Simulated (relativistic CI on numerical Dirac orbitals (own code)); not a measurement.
**Radial parameters of Rf+**

Calculated at this level of theory: Dirac-Coulomb-Breit CI, orbitals from a KLI potential per configuration, a model potential for QED, valence Slater integrals scaled by 0.85, P86 correlation energy added to each configuration (own radial code, finite nucleus).

Slater integrals F^k, G^k are unscaled and averaged over j, outside the closed core [Rn] 5f14; ζ comes from projecting the Hamiltonian with its Breit term on Σ l·s of the shell.

- 6d7s²: ζ(6d) = 2232.4 cm⁻¹; <r>(6d) = 2.522, <r^2>(6d) = 7.55 (bohr units).
- 6d²7s: F^2(6d,6d) = 39779, F^4(6d,6d) = 25855, ζ(6d) = 1961.2, G^2(6d,7s) = 28559 cm⁻¹; <r>(6d) = 2.554, <r^2>(6d) = 7.742, <r>(7s) = 3.104, <r^2>(7s) = 10.82 (bohr units).
- 6d³: F^2(6d,6d) = 39078, F^4(6d,6d) = 25361, ζ(6d) = 1720.2 cm⁻¹; <r>(6d) = 2.594, <r^2>(6d) = 8.008 (bohr units).

Question: Give the Racah parameters of the d shell in 6d²7s.

Answer: B = F²/49 − 5F⁴/441 = 519 cm⁻¹ and C = 35F⁴/441 = 2052 cm⁻¹; values fitted to spectra at such low charge are typically 15 to 30 % smaller.

In this model ζ of a weakly bound d, f or g electron outside closed shells comes out too small, for d by up to a factor of two or three and at times with the wrong sign; that of an outer p electron is too small as well.

Correlation outside the listed configurations is missing or only estimated: errors of thousands of cm⁻¹ between configurations and terms are usual at this charge. Rates and lifetimes follow the computed energies and can be off by large factors. The fine structure of a lone outer electron comes out too small, for d and f at times inverted, and misplaced configurations move strength between like terms.

Averages of the first 10 configurations, taken without configuration mixing, which lowers the lowest level and can move excited configurations by several eV; other configurations of the list can lie among them:

| Configuration | Parity | States | Average energy above the lowest level (eV) |
| --- | --- | --- | --- |
| 6d7s² | even | 10 | 1.1 |
| 6d²7s | even | 90 | 3.4 |
| 6d³ | even | 120 | 6.6 |
| 6d7s7p | odd | 120 | 6.1 |
| 7s²7p | odd | 6 | 4.3 |
| 6d²7p | odd | 270 | 8.9 |
| 6d7s7d | even | 200 | 11.0 |
| 7s²6f | odd | 14 | 11.2 |
| 7s²8p | odd | 6 | 10.2 |
| 7s²8s | even | 2 | 8.4 |

Cost: the run behind this took 4.8 s (wall time) on one thread of Arm Neoverse N1. The host was shared with other jobs, which can slow a run.
